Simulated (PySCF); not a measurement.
PySCF input file for Ga(OH)3(NH3) (GaH₆NO₃), SMILES N.[OH][Ga]([OH])[OH] (of its parts, which are bonded in the computed structure), neutral, multiplicity 1, B3LYP-D3(BJ)/def2-SVP. The structure is a stationary point at B3LYP-D3(BJ)/def2-SVP. The structure was generated by enumeration; whether it is a known compound was not checked. Other conformers were not sampled.

```python
import numpy as np
from pyscf import gto, scf, dft, df
from pyscf.hessian import thermo

mol = gto.M(
    atom='''
    Ga    0.00000000   -0.00000000    0.19299106
    O     1.58971061    0.83571193    0.45960208
    H     2.18817089    0.31769280    1.01160053
    O    -0.07110755   -1.79458573    0.45960213
    H    -0.81895541   -2.05385795    1.01160058
    O    -1.51860306    0.95887382    0.45960210
    H    -1.36921545    1.73616518    1.01160053
    N    -0.00000002   -0.00000002   -1.90191016
    H    -0.80164720    0.53253418   -2.24486797
    H    -0.06036458   -0.96051396   -2.24486796
    H     0.86201173    0.42797970   -2.24486798
    ''',
    basis='def2-SVP',
    charge=0,
    spin=0,
    max_memory=1600,
    verbose=3,
)
mf = dft.RKS(mol, xc='b3lyp').density_fit(auxbasis='def2-universal-jkfit')
mf.disp = 'd3bj'
mf.grids.level = 3
mf.conv_tol = 1e-11
mf.max_cycle = 100
mf.kernel()

# [left out here: the lines that compute and print the analytic Hessian (its translational invariance restored by hand, since the grid's response is missing), thermochemistry and intensities]
```

It prints:

```
converged SCF energy = -2208.60184057277

WARN: DFTD3 does not support analytical Hessian, using finite difference


WARN: Mole.unit (angstrom) is changed to Bohr

Mode                                 0                   1                   2
Irrep
Freq [cm^-1]                       71.5101             71.5701            157.6926
Reduced mass [au]                   3.4861              3.4856              1.0227
Force const [Dyne/A]                0.0105              0.0105              0.0150
Char temp [K]                     102.8871            102.9734            226.8845
Normal mode                   x     y     z       x     y     z       x     y     z
       0  Ga                 0.01 -0.02  0.00    0.02  0.01  0.00    0.00  0.00  0.00
       1   O                 0.01 -0.03  0.00   -0.02  0.02  0.14   -0.01  0.02 -0.00
       2   H                 0.02 -0.05 -0.02    0.08 -0.17 -0.15   -0.01  0.03  0.01
       3   O                 0.04 -0.00  0.12    0.02 -0.01 -0.07    0.01 -0.00 -0.00
       4   H                -0.14  0.01 -0.12    0.14 -0.02  0.10    0.02 -0.01  0.00
       5   O                -0.00  0.01 -0.12    0.02  0.04 -0.07   -0.01 -0.02 -0.00
       6   H                -0.11 -0.16  0.14   -0.02 -0.04  0.06   -0.02 -0.01 -0.00
       7   N                -0.07  0.11  0.00   -0.11 -0.07  0.00   -0.00  0.00  0.00
       8   H                -0.09  0.16  0.14   -0.16 -0.08  0.10    0.31  0.48  0.01
       9   H                -0.08  0.16 -0.15   -0.16 -0.09  0.07   -0.57  0.04  0.00
      10   H                -0.09  0.16  0.02   -0.16 -0.08 -0.17    0.25 -0.51 -0.00
Mode                                 3                   4                   5
Irrep
Freq [cm^-1]                      158.6752            158.7119            207.0578
Reduced mass [au]                   2.4284              2.4300              8.1782
Force const [Dyne/A]                0.0360              0.0361              0.2066
Char temp [K]                     228.2982            228.3511            297.9100
Normal mode                   x     y     z       x     y     z       x     y     z
       0  Ga                -0.03  0.03  0.00    0.03  0.03 -0.00   -0.00 -0.00 -0.06
       1   O                 0.04 -0.10 -0.00    0.06 -0.04  0.01   -0.03 -0.00  0.11
       2   H                 0.01 -0.24 -0.10   -0.11  0.10  0.33   -0.04 -0.13  0.00
       3   O                 0.11  0.02 -0.01   -0.06  0.03 -0.01    0.01  0.03  0.11
       4   H                -0.02 -0.10 -0.24   -0.26  0.07 -0.25   -0.09  0.10  0.00
       5   O                -0.03  0.02  0.01   -0.06 -0.11 -0.00    0.02 -0.02  0.11
       6   H                -0.13 -0.19  0.34   -0.16 -0.04 -0.08    0.13  0.03  0.00
       7   N                 0.02 -0.04  0.00   -0.04 -0.02 -0.00   -0.00 -0.00 -0.07
       8   H                 0.07 -0.08 -0.16   -0.09 -0.08  0.03    0.01  0.01 -0.08
       9   H                 0.06 -0.09  0.11   -0.07 -0.06  0.13   -0.02  0.00 -0.08
      10   H                 0.07 -0.10  0.06   -0.09 -0.06 -0.16    0.00 -0.01 -0.08
Mode                                 6                   7                   8
Irrep
Freq [cm^-1]                      216.0460            216.0841            253.1466
Reduced mass [au]                   1.4781              1.4782              1.1445
Force const [Dyne/A]                0.0406              0.0407              0.0432
Char temp [K]                     310.8421            310.8969            364.2216
Normal mode                   x     y     z       x     y     z       x     y     z
       0  Ga                -0.00 -0.02  0.00    0.02 -0.00 -0.00   -0.00 -0.00 -0.03
       1   O                -0.05  0.06  0.00   -0.02  0.08 -0.02    0.01 -0.02  0.00
       2   H                -0.14  0.30  0.34    0.20 -0.08 -0.40   -0.20  0.22  0.45
       3   O                 0.03 -0.02 -0.01   -0.10  0.00  0.01   -0.02 -0.00  0.00
       4   H                -0.31 -0.10 -0.51   -0.20  0.09 -0.09    0.29  0.06  0.45
       5   O                 0.06  0.08  0.01    0.01 -0.03  0.01    0.01  0.02  0.00
       6   H                 0.12 -0.05  0.18   -0.15 -0.34  0.49   -0.09 -0.28  0.45
       7   N                -0.02 -0.04  0.00    0.04 -0.02  0.00   -0.00  0.00  0.05
       8   H                -0.02 -0.05 -0.03    0.05 -0.02 -0.04   -0.00 -0.00  0.05
       9   H                -0.02 -0.05  0.05    0.05 -0.02 -0.00    0.00 -0.00  0.05
      10   H                -0.02 -0.05 -0.02    0.05 -0.02  0.04   -0.00  0.00  0.05
Mode                                 9                  10                  11
Irrep
Freq [cm^-1]                      387.8999            607.4353            607.4752
Reduced mass [au]                   3.5034              1.3034              1.3034
Force const [Dyne/A]                0.3106              0.2834              0.2834
Char temp [K]                     558.1016            873.9641            874.0216
[...]
       7   N                -0.00  0.00  0.01    0.02 -0.00 -0.00   -0.00 -0.02 -0.00
       8   H                 0.00 -0.00  0.01   -0.04  0.00  0.12    0.01  0.04  0.06
       9   H                 0.00  0.00  0.01   -0.04  0.01 -0.00    0.00  0.03 -0.14
      10   H                -0.00 -0.00  0.01   -0.03  0.01 -0.12    0.00  0.04  0.07
Mode                                15                  16                  17
Irrep
Freq [cm^-1]                      793.7862            809.3644            809.4146
Reduced mass [au]                   1.0945              1.1243              1.1243
Force const [Dyne/A]                0.4063              0.4339              0.4340
Char temp [K]                    1142.0816           1164.4952           1164.5674
Normal mode                   x     y     z       x     y     z       x     y     z
       0  Ga                 0.00  0.00  0.01   -0.01  0.02  0.00    0.02  0.01 -0.00
       1   O                 0.01  0.03 -0.02   -0.00 -0.05  0.02   -0.01  0.02 -0.01
       2   H                -0.40 -0.38  0.05    0.48  0.45 -0.05   -0.28 -0.27  0.02
       3   O                 0.02 -0.02 -0.02   -0.00 -0.01  0.00   -0.05  0.02  0.03
       4   H                -0.13  0.53  0.05    0.00 -0.00  0.01    0.18 -0.74 -0.06
       5   O                -0.03 -0.01 -0.02   -0.04 -0.03 -0.02   -0.03 -0.01 -0.01
       6   H                 0.53 -0.15  0.05    0.64 -0.19  0.05    0.36 -0.11  0.04
       7   N                -0.00  0.00  0.01   -0.01 -0.01  0.00   -0.01  0.01 -0.00
       8   H                 0.00 -0.00 -0.00    0.01  0.01 -0.00    0.01 -0.00 -0.06
       9   H                 0.00  0.00 -0.00    0.01  0.01 -0.05    0.01 -0.00  0.03
      10   H                -0.00 -0.00 -0.00    0.00  0.01  0.05    0.01 -0.01  0.03
Mode                                18                  19                  20
Irrep
Freq [cm^-1]                     1144.2229           1613.5169           1613.5274
Reduced mass [au]                   1.2154              1.0581              1.0581
Force const [Dyne/A]                0.9376              1.6231              1.6231
Char temp [K]                    1646.2820           2321.4916           2321.5067
Normal mode                   x     y     z       x     y     z       x     y     z
       0  Ga                -0.00  0.00 -0.00    0.00  0.00 -0.00    0.00 -0.00  0.00
       1   O                 0.00 -0.00 -0.00   -0.00  0.00  0.00    0.00 -0.00  0.00
       2   H                 0.01  0.01 -0.00    0.00  0.00  0.00   -0.00  0.00  0.00
       3   O                -0.00 -0.00 -0.00    0.00  0.00 -0.00    0.00  0.00  0.00
       4   H                 0.00 -0.01 -0.00   -0.00 -0.00 -0.00   -0.00 -0.00 -0.00
       5   O                 0.00  0.00 -0.00    0.00  0.00 -0.00   -0.00 -0.00 -0.00
       6   H                -0.01  0.00 -0.00    0.00 -0.00  0.00    0.00  0.00 -0.00
       7   N                 0.00 -0.00  0.11    0.03  0.05 -0.00    0.05 -0.03 -0.00
       8   H                 0.16 -0.10 -0.48   -0.41 -0.61  0.01    0.11 -0.09 -0.26
       9   H                 0.01  0.19 -0.48   -0.35  0.15 -0.22   -0.65 -0.03  0.12
      10   H                -0.17 -0.09 -0.48    0.28 -0.29  0.22   -0.22  0.60  0.13
Mode                                21                  22                  23
Irrep
Freq [cm^-1]                     3459.5915           3593.1731           3593.1925
Reduced mass [au]                   1.0260              1.0936              1.0936
Force const [Dyne/A]                7.2349              8.3188              8.3189
Char temp [K]                    4977.5818           5169.7761           5169.8040
Normal mode                   x     y     z       x     y     z       x     y     z
       0  Ga                 0.00 -0.00 -0.00    0.00 -0.00  0.00   -0.00 -0.00  0.00
       1   O                 0.00  0.00  0.00   -0.00 -0.00  0.00   -0.00  0.00  0.00
       2   H                 0.00 -0.00  0.00    0.00 -0.00 -0.00   -0.00 -0.00 -0.00
       3   O                 0.00 -0.00  0.00   -0.00 -0.00 -0.00   -0.00  0.00 -0.00
       4   H                -0.00 -0.00  0.00    0.00 -0.00  0.00   -0.00 -0.00  0.00
       5   O                -0.00  0.00  0.00   -0.00 -0.00  0.00   -0.00  0.00 -0.00
       6   H                -0.00  0.00  0.00    0.00 -0.00 -0.00   -0.00 -0.00  0.00
       7   N                -0.00 -0.00 -0.04   -0.00 -0.08  0.00   -0.08  0.00  0.00
       8   H                 0.45 -0.30  0.17   -0.32  0.20 -0.13    0.52 -0.35  0.23
       9   H                 0.03  0.54  0.17    0.05  0.73  0.26   -0.01  0.01  0.00
      10   H                -0.49 -0.24  0.17    0.32  0.15 -0.13    0.57  0.29 -0.23
Mode                                24                  25                  26
Irrep
Freq [cm^-1]                     3855.4423           3855.4642           3856.2102
Reduced mass [au]                   1.0668              1.0668              1.0672
Force const [Dyne/A]                9.3427              9.3428              9.3497
Char temp [K]                    5547.1230           5547.1546           5548.2279
Normal mode                   x     y     z       x     y     z       x     y     z
       0  Ga                 0.00  0.00 -0.00   -0.00  0.00  0.00   -0.00  0.00 -0.00
       1   O                -0.02  0.02 -0.02   -0.02  0.02 -0.02   -0.02  0.02 -0.02
       2   H                 0.37 -0.30  0.33    0.34 -0.28  0.31    0.35 -0.29  0.32
       3   O                 0.01  0.00 -0.01   -0.04 -0.01  0.03    0.03  0.01 -0.02
       4   H                -0.16 -0.06  0.12    0.59  0.22 -0.44   -0.42 -0.16  0.31
       5   O                 0.01  0.04  0.03   -0.00 -0.01 -0.01   -0.00 -0.03 -0.02
       6   H                -0.10 -0.61 -0.43    0.03  0.17  0.12    0.08  0.47  0.33
       7   N                 0.00 -0.00  0.00    0.00  0.00 -0.00   -0.00 -0.00  0.00
       8   H                 0.00  0.00  0.00    0.00 -0.00  0.00   -0.00  0.00 -0.00
       9   H                -0.00 -0.00 -0.00   -0.00  0.00  0.00   -0.00 -0.00 -0.00
      10   H                -0.00  0.00  0.00    0.00  0.00 -0.00    0.00  0.00 -0.00
temperature 298.1500 [K]
pressure 101325.00 [Pa]
Rotational constants [GHz] 3.01276 3.01276 2.93136
Symmetry number 3
Zero-point energy (ZPE) 0.07772 [Eh]   204050.611 [J/mol]
                           tot       elec      trans        rot        vib
Entropy [J/mol/K]       387.771      0.000    170.177    103.387    114.207
Cv [J/mol/K]            130.869      0.000     12.472     12.472    105.925
Cp [J/mol/K]            139.183      0.000     20.786     12.472    105.925
Internal energy [J/mol]                      3718.434   3718.434 222018.734
Internal energy [Eh]   -2208.51445  -2208.60184
Enthalpy [J/mol]                             6197.391   3718.434 222018.734
Enthalpy [Eh]          -2208.51350
Gibbs free energy [J/mol]                  -44540.778 -27106.456 187967.988
Gibbs free energy [Eh] -2208.55754
mode   freq/cm-1   IR/(km/mol)
   1       71.51        14.857
   2       71.57        14.863
   3      157.69         0.332
   4      158.68        30.400
   5      158.71        30.360
   6      207.06       110.454
   7      216.05        20.467
   8      216.08        20.497
   9      253.15        92.790
  10      387.90        53.062
  11      607.44        13.266
  12      607.48        13.264
  13      628.03        16.632
  14      688.16       132.375
  15      688.19       132.349
  16      793.79         3.273
  17      809.36       147.636
  18      809.41       147.581
  19     1144.22       210.887
  20     1613.52        23.076
  21     1613.53        23.079
  22     3459.59        15.490
  23     3593.17        52.984
  24     3593.19        53.001
  25     3855.44        39.776
  26     3855.46        39.828
  27     3856.21        31.283
max |gradient| / (hartree/bohr): 8.528382172849662e-05
APT charges: [ 1.6368 -0.811   0.234  -0.811   0.234  -0.811   0.2341 -0.5331  0.209
  0.2091  0.2091]
```

The run converged.

Cost: about 3 core-minutes (a rough figure).
